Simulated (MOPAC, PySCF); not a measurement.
Al6N6 cluster started as a hexagonal prism, neutral singlet in the gas phase. The multiplicity was assumed; other spin states weren't computed. The geometry has D3d symmetry (within 0.05 Å) and had no frequency check at the DFT level, so a distortion to lower symmetry isn't ruled out.

Z-matrix (Å, degrees):
```
Al
N 1 1.8199
N 1 1.8199 2 131.08
Al 3 1.8199 1 107.85 2 14.84
N 4 1.8199 3 131.08 1 -14.84
Al 2 1.8199 1 107.86 3 -14.84
Al 3 1.9266 4 82.15 5 -93.92
N 7 1.8199 3 96.72 4 -11.74
Al 8 1.8199 7 107.86 3 90.17
N 9 1.8199 8 131.08 7 14.84
Al 10 1.8199 9 107.85 8 -14.84
N 11 1.8199 10 131.08 9 14.84
```
Charge 0, spin multiplicity 1.

All levels are single points at this geometry (PBE0-D3(BJ)/def2-SVP); Pople sets use spherical d functions. Orbital energies aren't observables, and empty levels follow the basis.

PBE-D3(BJ)/def2-SVP in PySCF gives gap (eV) = 1.56.

Problem. Estimate the gap (eV) from each of these levels: B3LYP-D3(BJ)/def2-SVP in PySCF; ωB97X-D3(BJ)/def2-SVP in PySCF; B3LYP/6-31G* in PySCF; PBE/6-31G* in PySCF; HF/6-31G* in PySCF; AM1 in MOPAC; PM3 in MOPAC; PM6 in MOPAC; PM7 in MOPAC.

Solution. 
```csv
level,gap (eV)
B3LYP-D3(BJ)/def2-SVP in PySCF,3.06
ωB97X-D3(BJ)/def2-SVP in PySCF,7.73
B3LYP/6-31G* in PySCF,2.96
PBE/6-31G* in PySCF,1.47
HF/6-31G* in PySCF,9.20
AM1 in MOPAC,6.31
PM3 in MOPAC,5.60
PM6 in MOPAC,8.23
PM7 in MOPAC,10.54
```
